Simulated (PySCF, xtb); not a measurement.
Al(H)2(Cl)(HOMe) (CH6AlClO), SMILES CO.[AlH2][Cl] (of its parts, which are bonded in the computed structure), neutral, multiplicity 1.

xtb with GFN2-xTB at its own geometry gives an orbital gap of 6.61 eV and a dipole moment of 6.11 D.

The structure is a stationary point at PBE0-D3(BJ)/def2-SVP.

Task: What does B3LYP/def2-TZVP run with PySCF give? (Estimate from the structure and the level; the computed values follow.)

Result: gap 6.63 eV (levels -7.36 and -0.73 eV), dipole 5.82 D.
